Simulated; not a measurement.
A nucleus of charge 90.6 with 88 electrons, 88 electrons, occupied as [Rn] 5f1 6d1.

Method: scalar-relativistic Kohn-Sham, LDA (Slater exchange, Perdew-Wang correlation), spin-polarised, spherical densities, point nucleus; open shells are filled with parallel spins first (spin-orbit coupling, left out, can overturn this in heavy ions); computed with a radial shooting solver on a logarithmic mesh with Libxc functionals.

Energy parts (Ry):
part                        energy
total                  -53772.4218
kinetic                 62903.7980
electron-nucleus      -135730.5350
Hartree                 19944.3113
exchange-correlation     -889.9961

Orbitals (lengths in bohr, moments of r in powers of bohr; r(max) is where P^2 peaks):
orbital,occ.,eigenvalue (Ry),r(max),<r^4>,<r^2>
1s up,1,-8216.201,0.008346,2.121e-07,0.0002731
1s down,1,-8216.202,0.008346,2.121e-07,0.0002731
2s up,1,-1528.555,0.04944,0.00002929,0.004090
2s down,1,-1528.553,0.04944,0.00002929,0.004090
2p up,3,-1276.463,0.04209,0.00002631,0.003632
2p down,3,-1276.462,0.04209,0.00002631,0.003632
3s up,1,-384.9628,0.1399,0.001036,0.02621
3s down,1,-384.9565,0.1399,0.001036,0.02621
3p up,3,-314.7488,0.1423,0.001223,0.02797
3p down,3,-314.7423,0.1423,0.001223,0.02797
3d up,5,-252.4849,0.1162,0.0009425,0.02326
3d down,5,-252.4792,0.1162,0.0009425,0.02325
4s up,1,-98.14496,0.3117,0.02117,0.1216
4s down,1,-98.13942,0.3117,0.02117,0.1216
4p up,3,-75.20183,0.3326,0.02928,0.1416
4p down,3,-75.19666,0.3326,0.02927,0.1416
4d up,5,-51.67172,0.3359,0.03706,0.1550
4d down,5,-51.66602,0.3359,0.03705,0.1550
4f up,7,-26.53491,0.2926,0.04423,0.1567
4f down,7,-26.52734,0.2926,0.04419,0.1567
5s up,1,-22.77646,0.6509,0.3919,0.5283
5s down,1,-22.75205,0.6507,0.3912,0.5278
5p up,3,-15.73491,0.7235,0.6487,0.6732
5p down,3,-15.70406,0.7232,0.6471,0.6724
5d up,5,-8.23240,0.8230,1.372,0.9514
5d down,5,-8.19360,0.8225,1.366,0.9494
5f up,1,-1.64359,1.120,14.79,2.712
5f down,0,-1.58906,1.117,14.68,2.694
6s up,1,-4.81073,1.389,9.174,2.539
6s down,1,-4.75396,1.388,9.130,2.533
6p up,3,-3.08592,1.652,20.64,3.764
6p down,3,-3.02469,1.649,20.58,3.756
6d up,1,-1.46098,2.278,92.68,7.796
6d down,0,-1.39941,2.278,96.62,7.917

The highest occupied level is 6d up at -19.878 eV. The configuration is held as typed, so some empty levels lie below it. Spin moment in Bohr magnetons: 2. Summed over all electrons, <r^2> = 58.05 bohr^2, which gives a Langevin (diamagnetic) susceptibility term of -46 x 10^-6 cm^3/mol. The density falls to 0.001 e/bohr^3 at r = 3.95 bohr.

The run behind this took 0.39 s of wall time on one thread (processor not recorded).
